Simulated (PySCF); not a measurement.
Constitutional and geometric isomers with formula CH5NSi2. Gas-phase values, no solvent. One relaxed conformer stands for each flexible species; it need not be the lowest. Strings in code marks are SMILES.

The S1 excitation (TDA) from two functionals at the same geometries (B3LYP-D3(BJ)/def2-TZVP), both in PySCF: PBE-D3(BJ)/def2-TZVP and B3LYP-D3(BJ)/def2-TZVP. B3LYP has the VWN-RPA correlation part, as in Gaussian. Excitations are Tamm–Dancoff values on a coarser integration grid. The basis has no diffuse functions, so Rydberg states are missing or too high.

```tsv
species	PBE-D3(BJ)/def2-TZVP (eV)	B3LYP-D3(BJ)/def2-TZVP (eV)
`C1=[SiH][SiH2]N1`	3.76	3.79
`C(=N)=[SiH][SiH3]`	3.26	3.37
`[SiH](N=[SiH2])=C` (C–Si–N–Si torsion 32°)	2.30	2.54
`[H]/N=[SiH]\C=[SiH2]` (N–Si–C–Si torsion 180°)	2.64	3.30
`N1=[SiH][SiH2]C1`	2.90	3.08
`C1(=N)[SiH2][SiH2]1`	2.57	2.73
```

Over these rows, drawn at random from the members with no instability flagged (it was tested for open shells, ions and some series alone), PBE minus B3LYP-D3(BJ): mean -0.23 eV, from -0.66 eV to -0.04 eV.
